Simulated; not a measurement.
```xyz
9

C     1.9285   -0.8956   -1.3211
C     0.8446   -0.8748   -0.7911
Ge   -0.8372   -0.6963    0.0955
Ga   -0.7046    1.5644    1.0277
H     2.8819   -0.9340   -1.7961
H    -1.9332   -0.9111   -0.9625
H    -0.9287   -1.8323    1.1287
H    -0.0789    1.7875    2.4500
H    -1.1726    2.7921    0.1687
```

Total charge 0; spin multiplicity 1.

List the ωB97M-V/def2-TZVPP orbital energies in eV. (An estimate is asked.)

The program gave: Occupied: -10866.57, -10153.87, -1362.42, -1257.40, -1210.15, -1210.14, -1210.14, -1111.60, -1111.49, -1111.47, -281.49, -281.37, -174.18, -154.70, -123.45, -123.41, -123.40, -107.24, -106.93, -106.90, -36.27, -36.22, -36.19, -36.15, -36.15, -26.29, -26.17, -26.14, -26.00, -25.96, -23.64, -19.04, -17.21, -15.04, -13.12, -12.33, -11.06, -10.96, -10.33, -9.37. Lowest empty: -0.42, 1.82, 2.08, 2.58, 2.91, 3.13, 3.31, 3.82.

Wall-clock times of runs on this molecule (9 atoms): B97M-V/def2-TZVPP single point, 8.5 s; wB97M-V/def2-TZVPP single point, 10 s. They ran on 4 threads of Arm Neoverse V2. The hosts were shared, and the program was a development build.
